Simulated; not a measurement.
Cs, configuration [Kr] 4d10 5s2 5p5.5 6s1 7s0.5 (fractional occupations, a model configuration).

Calculated with a radial shooting solver on a logarithmic mesh with Libxc functionals: non-relativistic Kohn-Sham, SOGGA, spin-polarised, spherical densities, point nucleus; open shells are filled with parallel spins first (spin-orbit coupling, left out, can overturn this in heavy ions); relativity is left out, which matters for an element this heavy.

Energy parts (eV):
part                      energy
total                 -205514.31
kinetic                205442.80
electron-nucleus      -487091.66
Hartree                 81106.83
exchange-correlation    -4972.27

Orbitals (lengths in bohr, moments of r in powers of bohr):
| orbital | occ. | eigenvalue (eV) | <r^4> |
|---|---|---|---|
| 1s up | 1 | -34220.50 | 2.635e-06 |
| 1s down | 1 | -34220.47 | 2.635e-06 |
| 2s up | 1 | -5229.872 | 0.0004630 |
| 2s down | 1 | -5229.856 | 0.0004630 |
| 2p up | 3 | -4929.157 | 0.0002999 |
| 2p down | 3 | -4929.133 | 0.0002999 |
| 3s up | 1 | -1088.727 | 0.01892 |
| 3s down | 1 | -1088.701 | 0.01892 |
| 3p up | 3 | -960.7259 | 0.01793 |
| 3p down | 3 | -960.6972 | 0.01793 |
| 3d up | 5 | -722.3405 | 0.01416 |
| 3d down | 5 | -722.3136 | 0.01416 |
| 4s up | 1 | -206.9529 | 0.5131 |
| 4s down | 1 | -206.8966 | 0.5127 |
| 4p up | 3 | -160.8601 | 0.6239 |
| 4p down | 3 | -160.7993 | 0.6230 |
| 4d up | 5 | -81.1487 | 1.074 |
| 4d down | 5 | -81.0663 | 1.069 |
| 5s up | 1 | -28.2568 | 19.77 |
| 5s down | 1 | -27.8359 | 19.58 |
| 5p up | 3 | -16.9175 | 36.97 |
| 5p down | 2.5 | -16.4573 | 36.19 |
| 6s up | 1 | -3.5184 | 1296 |
| 6p up | 0 | -1.7855 | 4454 |
| 7s up | 0.5 | -0.8079 | 54430 |

The highest occupied level is 7s up at -0.808 eV. The configuration is held as typed, so some empty levels lie below it. The density falls to 0.001 e/bohr^3 at r = 4.87 bohr. Spin moment in Bohr magnetons: 2. Virial ratio -V/T = 2.00035. The spin density at the nucleus is 3.976 e/bohr^3 (1s -0.024, 2s 0.011, 3s 0.001, 4s 0.010, 5s -0.196, 6s 3.953, 7s 0.219).

Timing: the calculation behind this took 0.47 s on one thread (processor not recorded).
